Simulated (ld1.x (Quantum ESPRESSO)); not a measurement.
## Before and after: RRKJ potential for At

| Quantity | Value |
| --- | --- |
| Element | At |
| Generator | ld1.x (Quantum ESPRESSO) 7.5 |
| Type | norm-conserving RRKJ (Kleinman–Bylander form) |
| Functional | LDA (PZ) |
| Relativity | fully relativistic |
| Frozen core | [Xe] 4f14 |
| Valence charge | 17 |
| Reference configuration | 5d10 6s1.5 6p5.5 |
| Partial waves | 6p (bound): rc 1.75 bohr; 5d (bound): rc 1.85 bohr; 6s (bound): rc 1.65 bohr |
| Local potential | the s channel |
| Core correction | none |

Open shells are filled in proportion to 2j + 1 (rel_dist='average').

Change: wave 5d (bound): rc 1.85 bohr becomes 5d (bound): rc 1.52 bohr.

Cutoffs: the cutoffs (Ry, on a coarse ladder) from which the occupation-weighted sum of valence levels, in a spherical-Bessel basis at the reference potential, stays within 10 and 1 mRy of its value at 400 Ry; they do not see the model core or the augmentation charge, which bear on the density cutoff. Errors are all-electron minus pseudo energies relative to the spin-unpolarised reference configuration.

Q: Predict the effect on cutoff, ghosts and configuration errors.

A: The potential gets harder (50 Ry and 70 Ry → 60 Ry and 90 Ry); the errors of the 7 common tests hardly move; neither file shows a bound ghost. A smaller radius makes the pseudo-wave follow the all-electron one further in, where it bends more sharply, so more plane waves are needed.

| quantity | base | changed |
| --- | --- | --- |
| cutoff, loose | 50 Ry | 60 Ry |
| cutoff, tight | 70 Ry | 90 Ry |
| loose cutoff by channel (10 mRy a level) | p 35 Ry, d 45 Ry, s 30 Ry | p 35 Ry, d 50 Ry, s 30 Ry |
| bound ghosts | none | none |
| error for 5d10 6s2 6p5, meV [ΔE -6.26 eV] | +0.1 | +0.3 |
| error for 5d10 6s2 6p4, meV [ΔE 4.65 eV] | +0.5 | +0.5 |
| error for 5d10 6s2 6p3, meV [ΔE 23.85 eV] | +9.7 | +9.6 |
| error for 5d10 6s1 6p6, meV [ΔE 6.35 eV] | +0.1 | +0.3 |
| error for 5d10 6s2 6p4.5, meV [ΔE -1.79 eV] | -0.5 | -0.3 |
| error for 5d10 6s2 6p2, meV [ΔE 52.08 eV] | +31 | +31 |
| error for 5d10 6s2 6p1, meV [ΔE 89.91 eV] | +60 | +60 |

Timing: of two timed runs behind this, the shorter took 1.8 s of wall time and the longer 1.9 s, on one thread (processor not recorded).
